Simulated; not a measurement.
Species: CH$_{4}$GeN, charge 0, doublet. CH4GeN (SMILES [H]/[C]=[N]/[GeH3], doublet).
B3LYP-D3(BJ)/def2-TZVP minimum from the program:
```xyz
7

C     -1.8109    -1.1652    -0.0798
N     -0.5957    -1.0860    -0.1916
Ge     0.4740     0.4459     0.0540
H     -2.4079    -2.0794    -0.2309
H      1.4653     0.0856     1.1678
H     -0.3939     1.6579     0.4325
H      1.2027     0.6613    -1.2785
```
Charge 0, spin multiplicity 2.

Wanted: atomisation energy (electronic, to ground-state atoms), in kJ/mol. UHF or UKS for unpaired electrons; spin-orbit terms are left out. Correlated methods leave the cores frozen (noble-gas shells, and filled d and f shells in the p block). No relativity. CBS(X,Y): correlation extrapolated as X^-3, Hartree-Fock from the larger set. A bracket is a step between two methods taken in the basis named. Double hybrids freeze cores in their MP2 part. For partners of very few electrons the exact lower level stands in for a higher one. The UHF reference of CH4GeN ([H]/[C]=[N]/[GeH3], doublet) is spin-contaminated (<S^2> up to 0.04 over the pure value in the sets run).

CCSD(T)/CBS(cc-pVTZ,cc-pVQZ) + [CCSDT(Q) - CCSD(T)]/cc-pVDZ gives 2184.8 kJ/mol.

Question: What does PBE/def2-TZVPD give here, and how do the other levels compare?

Answer: PBE gives 2237.1 kJ/mol, 52.3 kJ/mol above it. Differences of the others: r2SCAN/def2-TZVPD 10.1; B3LYP/def2-TZVPD 2.6; wB97M-V/def2-TZVPD 3.1; B2PLYP/def2-TZVPD -19.1; CCSD(T)/CBS(cc-pVTZ,cc-pVQZ) -4.0 kJ/mol.
